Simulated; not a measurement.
Isolated molecules relaxed with PBE0-D4/def2-TZVP; ΔE leaves out vibrations. CCSD(T)/CBS is the MP2 limit (def2-TZVPP, def2-QZVPP) plus CCSD(T) − MP2 in def2-TZVPP, frozen cores. This one scheme is used for every species. DFT in def2-TZVPP. One conformer a species, not always the lowest.

Reaction (formal hydrolysis of a B–N bond): `CB(N)[SiH2][SiH3]` + H₂O → `CB(O)[SiH2][SiH3]` + NH₃

```tsv
level	ΔE (kJ/mol)
r2SCAN-D4	-2.5
ωB97X-V	-2.1
B2PLYP	-2.3
PBE	-1.5
SCS-MP2/def2-TZVPP	0.0
HF/CBS(def2)	-7.3
MP2/CBS(def2)	5.1
CCSD/CBS(def2)	1.9
```

Question: What does CCSD(T)/CBS give? (Estimate.)

Answer: The calculation gave: +2.5 kJ/mol. The listed levels differ from it by -5.0, -4.6, -4.8, -4.0, -2.5, -9.8, 2.6, -0.6 kJ/mol.

Largest T1 diagnostic among the species: 0.014.

In def2-TZVPP, CCSD(T) changes the Hartree–Fock value by +7.3 kJ/mol (the triples alone add +0.6 kJ/mol) and MP2 changes it by +10.0 kJ/mol. The D4 term adds +3.5 kJ/mol with B3LYP and +2.0 kJ/mol with PBE0; it sums over pairs of atoms, weighted by their polarisabilities, and B3LYP, whose exchange is more repulsive, gets the larger term.

B3LYP here is the variant with VWN-RPA as its local correlation; programs differ in this.

CCSD(T)/CBS has its own doubt, a few kJ/mol and more with outer-core shells, so smaller differences from it don't rank the levels.

Wall times of runs on species here (3 to 15 atoms): PBE0-D4/def2-TZVPP single point (4 runs), 0.2 to 3 s each; wB97X-V/def2-TZVPP single point (4 runs), 0.5 to 7 s each; PBE0-D4/def2-TZVP relaxation (4 runs), 0.8 to 33 s each; CCSD(T)/def2-TZVPP single point (4 runs), 0.3 s to 7.2 min each. They ran on 2 to 4 threads of various AMD EPYC and Intel Xeon processors (where recorded). Some hosts were shared, and the program was a development build.
